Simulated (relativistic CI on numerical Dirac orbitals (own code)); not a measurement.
Computed by Dirac-Coulomb-Breit CI, orbitals from a KLI potential per configuration, a model potential for QED, unscaled Slater integrals (own radial code, finite nucleus).

Configurations in the expansion (outside the closed core [Ar] 3d10): 4s2 4p6 4d, 4s2 4p6 4f, 4s2 4p5 4d2, 4s2 4p5 4d 4f, 4s 4p6 4d2, 4s 4p6 4d 4f, 4s2 4p6 5s, 4s2 4p6 5p, 4s2 4p6 5d, 4p6 4d2 4f, 4s2 4p5 4d 5s, 4s2 4p6 5f, 4s 4p6 4f 5s, 4s2 4p5 4d 5p, 4s2 4p6 5g, 4s2 4p5 4d 5d, 4s 4p6 4d 5s, 4p6 4d3, 4p5 4d4, 4p5 4d3 4f, 4p6 4d 4f2, 4p6 4f3, 4p5 4d2 4f2, 4p5 4d 4f3, 4p6 4f2 5s, 4s 4p6 4f2, 4s 4p5 4f3, 4s 4p6 4f 5p, 4s 4p5 4f2 5p, 4p6 4f2 5p. Double excitations out of closed p, d and f shells are left out; levels of such configurations are missing from the list, as are those of other unlisted configurations, and high levels can miss mixing partners. These lack a partner that the ground configuration has and come out too high: 4s2 4p5 4d 5s, 4s2 4p5 4d 5p, 4s2 4p5 4d 5d, 4s2 4p6 5d, 4s2 4p6 5f.

At this charge energies of transitions that change n are usually good to better than 1 %, and those within a shell (Δn = 0) to a few per cent.

Outline of the computed level scheme of Ac LIII. Lowest level of each configuration: 4s2 4p6 4d 2D_3/2 at 0.000 eV; 4s2 4p5 4d2 4D°_3/2 at 208.531 eV; 4s2 4p6 4f 2F°_7/2 at 310.138 eV; 4s2 4p5 4d 4f 4G_5/2 at 502.568 eV.

Some strong electric-dipole decays among the lowest 45 levels: 4s2 4p5 4d2 2D°_3/2 → 4s2 4p6 4d 2D_3/2 (1.1e+13 s⁻¹); 4s2 4p5 4d2 2P°_1/2 → 4s2 4p6 4d 2D_3/2 (5.1e+12 s⁻¹); 4s2 4p6 4f 2F°_5/2 → 4s2 4p6 4d 2D_3/2 (3.1e+12 s⁻¹); 4s2 4p5 4d2 2D°_5/2 → 4s2 4p6 4d 2D_5/2 (2.4e+12 s⁻¹); 4s2 4p5 4d2 2P°_1/2 → 4s2 4p6 4d 2D_3/2 (2.1e+12 s⁻¹); 4s2 4p5 4d2 4G°_5/2 → 4s2 4p6 4d 2D_3/2 (2.1e+12 s⁻¹); 4s2 4p5 4d2 2P°_3/2 → 4s2 4p6 4d 2D_5/2 (1.8e+12 s⁻¹); 4s2 4p5 4d2 2D°_3/2 → 4s2 4p6 4d 2D_3/2 (1.6e+12 s⁻¹).

LS names give the leading component of a level, which can be under half, so a name can repeat, a term be missing and a line seem to break the LS rules.

The calculation behind this needed 17 s of wall time on one thread of Intel Xeon Platinum 8375C (Ice Lake). The host was shared with other jobs.
